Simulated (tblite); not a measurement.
Record of a relaxation.

Compound: C5H10O3Si.
Bonds: C1–O2, O2–C3, C3–O4, O4–C5, C3–Si6, Si6–C7, C7–C8 (double), C8–O9 (double). Hydrogens: H10, H11, H12 on C1; H13 on C3; H14, H15, H16 on C5; H17, H18 on Si6; H19 on C7.

Computed with GFN2-xTB (tblite), gas phase: L-BFGS steps from a force-field or distance-geometry start until the largest atomic force falls under 0.01 eV/Å. 9 of its 158 geometries are shown.

Step 0: E = -807.3807 eV, largest atomic force 2.815 eV/Å
```
atom  x, y, z in Å  |  force x, y, z in eV/Å
C1      1.409   -1.407    0.952   -0.780   0.016   0.230
O2      0.360   -0.444    1.138    0.466  -0.114  -0.534
C3      0.118    0.373   -0.005    0.103   0.431  -0.202
O4      1.309    1.027   -0.484   -0.880  -0.234   0.683
C5      1.722    2.068    0.397    0.225   0.070  -0.433
Si6    -0.963   -0.442   -1.429    2.548   0.480  -1.096
C7     -2.494   -1.147   -0.782   -1.496  -0.484   0.934
C8     -3.275   -0.382   -0.087   -0.733  -0.112   0.453
O9     -3.986    0.309    0.532    0.610  -0.337  -0.489
H10     1.488   -1.994    1.874   -0.186   0.268  -0.095
H11     1.161   -2.089    0.131    0.083   0.130  -0.032
H12     2.356   -0.915    0.771    0.208   0.127  -0.194
H13    -0.576    1.164    0.355    0.264  -0.166   0.299
H14     2.657    2.490   -0.006   -0.307  -0.265   0.052
H15     0.967    2.872    0.419    0.115  -0.226   0.099
H16     1.910    1.695    1.412   -0.136   0.029  -0.145
H17    -0.178   -1.532   -2.067   -0.223   0.188   0.139
H18    -1.278    0.557   -2.478    0.175  -0.029   0.283
H19    -2.717   -2.191   -0.932   -0.057   0.228   0.049
```

Step 20: E = -807.6596 eV, largest atomic force 0.096 eV/Å
```
atom  x, y, z in Å  |  force x, y, z in eV/Å
C1      1.353   -1.384    0.923   -0.002   0.009  -0.011
O2      0.355   -0.416    1.153   -0.011  -0.014  -0.010
C3      0.044    0.402    0.044    0.029   0.023   0.021
O4      1.169    1.053   -0.486    0.007  -0.002  -0.044
C5      1.704    2.055    0.356   -0.032  -0.042  -0.011
Si6    -0.851   -0.448   -1.437    0.045   0.030   0.079
C7     -2.445   -1.162   -0.727   -0.026   0.000  -0.052
C8     -3.264   -0.425   -0.055    0.027  -0.003  -0.028
O9     -3.954    0.300    0.536    0.009  -0.015   0.023
H10     1.441   -1.956    1.846   -0.024   0.035  -0.003
H11     1.088   -2.055    0.100   -0.040   0.018   0.008
H12     2.314   -0.912    0.695    0.013  -0.020  -0.034
H13    -0.647    1.145    0.478   -0.001  -0.002   0.021
H14     2.633    2.391   -0.104   -0.062  -0.020   0.032
H15     1.002    2.893    0.443    0.038   0.003   0.002
H16     1.899    1.652    1.354    0.054   0.049   0.013
H17    -0.112   -1.558   -2.041    0.002   0.002   0.014
H18    -1.046    0.618   -2.425   -0.022  -0.039  -0.007
H19    -2.693   -2.182   -0.943   -0.005  -0.012  -0.013
```

Step 39: E = -807.6749 eV, largest atomic force 0.084 eV/Å
```
atom  x, y, z in Å  |  force x, y, z in eV/Å
C1      1.302   -1.387    0.912   -0.019   0.007   0.024
O2      0.364   -0.372    1.187   -0.007  -0.008   0.042
C3      0.028    0.437    0.084    0.056   0.063   0.001
O4      1.142    1.087   -0.473    0.018  -0.011  -0.036
C5      1.726    2.076    0.351    0.003  -0.017  -0.017
Si6    -0.830   -0.448   -1.395    0.001  -0.036  -0.023
C7     -2.442   -1.196   -0.768   -0.038  -0.003  -0.011
C8     -3.244   -0.477   -0.058    0.032  -0.028  -0.023
O9     -3.901    0.238    0.579   -0.029  -0.006   0.044
H10     1.454   -1.923    1.846    0.002   0.020   0.032
H11     0.927   -2.077    0.151    0.006  -0.035   0.015
H12     2.251   -0.962    0.572    0.024  -0.016  -0.034
H13    -0.655    1.180    0.526   -0.038   0.009   0.000
H14     2.633    2.403   -0.155   -0.026   0.000   0.007
H15     1.045    2.926    0.478   -0.007  -0.024   0.002
H16     1.977    1.672    1.335   -0.005  -0.001   0.008
H17    -0.040   -1.552   -1.944    0.005  -0.003  -0.032
H18    -1.027    0.566   -2.431    0.007   0.047  -0.014
H19    -2.719   -2.183   -1.086    0.016   0.041   0.012
```

Step 59: E = -807.7074 eV, largest atomic force 0.041 eV/Å
```
atom  x, y, z in Å  |  force x, y, z in eV/Å
C1      1.172   -1.405    0.978    0.003  -0.008  -0.019
O2      0.380   -0.266    1.227   -0.024  -0.022  -0.010
C3      0.039    0.489    0.091   -0.018  -0.005   0.001
O4      1.155    1.115   -0.495   -0.011   0.000   0.009
C5      1.766    2.094    0.318    0.003   0.000   0.007
Si6    -0.772   -0.408   -1.404    0.003  -0.010  -0.009
C7     -2.413   -1.171   -0.885   -0.019  -0.021   0.007
C8     -3.180   -0.623   -0.003   -0.004  -0.014   0.014
O9     -3.825   -0.092    0.804    0.023   0.001   0.010
H10     1.581   -1.709    1.942   -0.021   0.000  -0.035
H11     0.568   -2.220    0.561    0.011   0.014   0.020
H12     1.990   -1.177    0.287   -0.009   0.014   0.027
H13    -0.643    1.250    0.505   -0.001   0.026  -0.025
H14     2.601    2.495   -0.253    0.009  -0.012   0.016
H15     1.058    2.897    0.555   -0.009  -0.004  -0.020
H16     2.123    1.655    1.254    0.030   0.014   0.005
H17     0.076   -1.488   -1.913    0.011  -0.010  -0.007
H18    -0.933    0.615   -2.442   -0.003   0.011   0.005
H19    -2.752   -2.042   -1.414    0.026   0.029   0.003
```

Step 78: E = -807.7139 eV, largest atomic force 0.075 eV/Å
```
atom  x, y, z in Å  |  force x, y, z in eV/Å
C1      1.123   -1.388    0.985    0.006  -0.039   0.017
O2      0.299   -0.268    1.216   -0.005  -0.014  -0.013
C3      0.025    0.498    0.068    0.004   0.011   0.001
O4      1.185    1.078   -0.477   -0.036   0.036  -0.028
C5      1.780    2.078    0.324    0.016   0.000  -0.011
Si6    -0.770   -0.399   -1.437    0.008   0.024   0.024
C7     -2.398   -1.176   -0.896   -0.027  -0.031   0.005
C8     -3.119   -0.665    0.045   -0.006   0.016   0.031
O9     -3.722   -0.163    0.902    0.035  -0.027  -0.024
H10     1.522   -1.686    1.953    0.001   0.021  -0.003
H11     0.548   -2.220    0.561   -0.002   0.032  -0.021
H12     1.944   -1.131    0.309   -0.004  -0.037   0.036
H13    -0.645    1.285    0.452    0.003   0.006  -0.022
H14     2.622    2.469   -0.243    0.012  -0.001  -0.022
H15     1.065    2.885    0.525    0.009  -0.020   0.016
H16     2.137    1.669    1.273   -0.043  -0.005   0.018
H17     0.095   -1.464   -1.948    0.000  -0.006  -0.012
H18    -0.938    0.637   -2.464   -0.016  -0.025   0.008
H19    -2.763   -2.031   -1.437    0.047   0.058  -0.001
```

Step 98: E = -807.7406 eV, largest atomic force 0.167 eV/Å
```
atom  x, y, z in Å  |  force x, y, z in eV/Å
C1      0.911   -1.315    1.041    0.022   0.007   0.005
O2      0.131   -0.147    1.144   -0.011  -0.014  -0.001
C3     -0.007    0.582   -0.053    0.027   0.023  -0.018
O4      1.215    1.082   -0.533    0.040   0.022   0.031
C5      1.826    2.033    0.315    0.002   0.009   0.037
Si6    -0.753   -0.354   -1.551   -0.028   0.004  -0.020
C7     -2.310   -1.191   -0.914   -0.057   0.050   0.149
C8     -2.786   -0.908    0.255   -0.027   0.013   0.001
O9     -3.170   -0.609    1.310    0.045  -0.081  -0.126
H10     1.129   -1.625    2.062   -0.016  -0.014  -0.003
H11     0.369   -2.117    0.523    0.016   0.063   0.008
H12     1.848   -1.110    0.515   -0.004  -0.042  -0.020
H13    -0.661    1.416    0.249   -0.001   0.031  -0.014
H14     2.761    2.329   -0.160   -0.059  -0.012  -0.008
H15     1.175    2.906    0.447    0.022   0.004  -0.047
H16     2.030    1.603    1.299    0.020  -0.010   0.018
H17     0.186   -1.346   -2.083    0.004   0.005  -0.008
H18    -1.072    0.638   -2.585    0.040  -0.009   0.018
H19    -2.831   -1.858   -1.570   -0.034  -0.045  -0.003
```

Step 118: E = -807.7501 eV, largest atomic force 0.027 eV/Å
```
atom  x, y, z in Å  |  force x, y, z in eV/Å
C1      0.798   -1.277    1.063    0.002   0.001   0.006
O2      0.079   -0.066    1.123   -0.011  -0.006  -0.016
C3      0.008    0.636   -0.096    0.010   0.011   0.000
O4      1.267    1.075   -0.539   -0.015  -0.015   0.000
C5      1.870    2.030    0.310    0.004   0.003  -0.018
Si6    -0.750   -0.326   -1.576    0.008  -0.011   0.019
C7     -2.291   -1.174   -0.911    0.001  -0.012  -0.024
C8     -2.667   -1.075    0.321   -0.011  -0.006  -0.008
O9     -2.980   -0.963    1.432   -0.011  -0.004   0.014
H10     0.957   -1.583    2.095    0.002  -0.021   0.005
H11     0.227   -2.049    0.534    0.019   0.008   0.010
H12     1.762   -1.139    0.566   -0.004  -0.001   0.005
H13    -0.617    1.507    0.161   -0.009  -0.002  -0.007
H14     2.826    2.289   -0.138    0.015  -0.016  -0.009
H15     1.241    2.925    0.384    0.002   0.008   0.013
H16     2.026    1.621    1.313   -0.003   0.019  -0.011
H17     0.196   -1.310   -2.114    0.005   0.017   0.012
H18    -1.086    0.645   -2.621   -0.003   0.018   0.005
H19    -2.875   -1.757   -1.597   -0.003   0.010   0.003
```

Step 137: E = -807.7545 eV, largest atomic force 0.039 eV/Å
```
atom  x, y, z in Å  |  force x, y, z in eV/Å
C1      0.789   -1.265    1.093   -0.002  -0.007   0.004
O2      0.082   -0.048    1.154    0.009   0.002  -0.024
C3      0.005    0.647   -0.067    0.023   0.019   0.002
O4      1.265    1.060   -0.537   -0.020  -0.024   0.001
C5      1.899    2.033    0.267   -0.012  -0.006  -0.013
Si6    -0.761   -0.304   -1.548    0.003   0.011   0.018
C7     -2.300   -1.183   -0.922   -0.020   0.025   0.018
C8     -2.692   -1.160    0.309    0.013  -0.032  -0.018
O9     -3.017   -1.133    1.423    0.013   0.016  -0.014
H10     0.892   -1.606    2.121   -0.001  -0.009   0.017
H11     0.239   -2.013    0.511   -0.004  -0.013   0.009
H12     1.780   -1.128    0.649    0.005   0.022  -0.002
H13    -0.604    1.529    0.189    0.004   0.007  -0.001
H14     2.870    2.226   -0.185    0.001  -0.009  -0.001
H15     1.310    2.957    0.287   -0.010   0.014   0.004
H16     2.029    1.673    1.291    0.004  -0.002   0.008
H17     0.211   -1.254   -2.099   -0.002  -0.008  -0.008
H18    -1.114    0.681   -2.576    0.004   0.011   0.008
H19    -2.894   -1.703   -1.649   -0.008  -0.017  -0.009
```

Step 157: E = -807.7558 eV, largest atomic force 0.009 eV/Å
```
atom  x, y, z in Å  |  force x, y, z in eV/Å
C1      0.778   -1.257    1.115   -0.002   0.002   0.001
O2      0.073   -0.038    1.164    0.000   0.000   0.001
C3      0.005    0.652   -0.061   -0.002  -0.002  -0.001
O4      1.269    1.043   -0.536    0.005   0.002  -0.001
C5      1.909    2.027    0.249   -0.002  -0.003   0.001
Si6    -0.770   -0.289   -1.543    0.000   0.006  -0.002
C7     -2.310   -1.182   -0.938    0.002   0.008   0.004
C8     -2.680   -1.204    0.300   -0.004   0.000  -0.007
O9     -2.984   -1.205    1.419    0.003   0.000   0.004
H10     0.866   -1.596    2.145    0.004  -0.001   0.004
H11     0.234   -2.006    0.528    0.002  -0.001   0.000
H12     1.774   -1.119    0.683   -0.003  -0.001   0.001
H13    -0.591    1.544    0.192   -0.003  -0.003  -0.001
H14     2.885    2.198   -0.200   -0.003  -0.002   0.000
H15     1.330    2.958    0.246    0.003  -0.002   0.001
H16     2.029    1.689    1.283    0.001   0.002  -0.002
H17     0.197   -1.235   -2.109    0.007   0.002  -0.003
H18    -1.120    0.716   -2.553   -0.003  -0.004   0.001
H19    -2.904   -1.688   -1.675   -0.005  -0.003  -0.002
```

**Question.** Summarise the path.

**Answer.** The energy falls by 0.3751 eV from step 0 to step 157; nine tenths of that is first reached at step 82. It falls at every step. The largest force goes from 2.815 to 0.009 eV/Å. Among the bonds Si6–C7 changes most, from 1.806 to 1.880 Å; the atoms move by 0.723 Å rms after alignment.

**Question.** Follow the three bonds and two angles with the largest change from start to end.

**Answer.** 
```
step  E above end (eV)  largest force (eV/Å)  Si6–C7 (Å)  C3–Si6 (Å)  C3–O4 (Å)  Si6–C3–H13 (°)  O4–C3–Si6 (°)
   0            0.3751                 2.815       1.806       1.965      1.441           100.8          113.7
   7            0.1454                 0.352       1.893       1.937      1.405           106.1          111.2
  14            0.1090                 0.285       1.884       1.916      1.402           107.8          108.3
  20            0.0962                 0.096       1.886       1.928      1.403           108.0          106.7
  27            0.0911                 0.085       1.882       1.927      1.402           108.6          105.9
  34            0.0842                 0.122       1.887       1.932      1.403           109.7          105.2
  41            0.0788                 0.090       1.887       1.923      1.405           109.4          105.2
  48            0.0634                 0.229       1.885       1.920      1.409           109.6          104.0
  55            0.0505                 0.061       1.884       1.924      1.408           110.9          103.0
  61            0.0479                 0.071       1.882       1.924      1.408           110.7          102.6
  68            0.0457                 0.051       1.882       1.922      1.407           110.6          102.9
  75            0.0433                 0.047       1.882       1.922      1.406           110.7          103.1
  82            0.0374                 0.222       1.885       1.922      1.408           111.1          103.4
  89            0.0240                 0.195       1.882       1.919      1.404           111.0          103.9
  96            0.0168                 0.087       1.878       1.917      1.403           110.6          104.2
 102            0.0115                 0.090       1.880       1.921      1.406           110.1          104.8
 109            0.0077                 0.062       1.881       1.921      1.406           110.3          105.3
 116            0.0061                 0.025       1.880       1.920      1.405           110.3          105.6
 123            0.0046                 0.039       1.880       1.918      1.404           111.0          105.0
 130            0.0032                 0.034       1.880       1.918      1.404           110.8          104.8
 137            0.0013                 0.039       1.880       1.920      1.407           110.8          104.2
 143            0.0005                 0.022       1.880       1.920      1.406           110.8          103.9
 150            0.0001                 0.014       1.880       1.920      1.406           110.8          103.8
 157            0.0000                 0.009       1.880       1.920      1.406           110.8          103.8
```

What follows is the cost of the whole relaxation. Hardware: an Arm Neoverse N1 with one thread, shared host with 64 logical CPUs at a one-minute load of 57. Cost: 2.1 s wall.
